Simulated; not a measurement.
Reactions of `C[N]([GeH3])[InH2]`.

Computed with an electronic-structure code on PBE0-D4/def2-TZVP structures; ΔE is electronic, products minus reactants. CCSD(T)/CBS is the MP2 limit (def2-TZVPP, def2-QZVPP) plus CCSD(T) − MP2 in def2-TZVPP, frozen cores. Functionals use def2-TZVPP. def2 core potentials past Kr. For Br, Ge, In, Se outer-core shells are correlated without core-valence functions, which leaves a few kJ/mol of doubt a bond. Scalar relativity is left out up to krypton. One conformer a species, not always the lowest.

| reaction | ωB97X-V (kJ/mol) | CCSD(T)/CBS(def2) (kJ/mol) |
| --- | --- | --- |
| `C[N]([GeH3])[InH2]` + `C=[Se]` → `[GeH3][CH]=[Se]` + `C[NH][InH2]` | 18 | 22 |
| `C[N]([GeH3])[InH2]` → `C[NH][InH2]` + `[GeH2]` | 181 | 183 |
| `C[N]([GeH3])[InH2]` + tert-butylamine → `CC(C)(C)[NH][InH2]` + `C[NH][GeH3]` | 9 | 11 |
| `C[N]([GeH3])[InH2]` + `C1C[SiH2]1` → `[InH2][CH]1C[SiH2]1` + `C[NH][GeH3]` | 32 | 35 |
| `C[N]([GeH3])[InH2]` + HBr → `[Br][InH2]` + `C[NH][GeH3]` | -123 | -111 |

Largest T1 diagnostic: 0.016, for `C[NH][InH2]`.

Wall times of runs on species here: PBE0-D4/def2-TZVP vibrational analysis (10 runs), 3 s to 5.1 min each. They ran on 2 to 4 threads of various AMD EPYC, Arm Neoverse and Intel Xeon processors (where recorded), plus one NVIDIA H100 GPU for one of the runs. Some shared hosts and GPUs; development build.
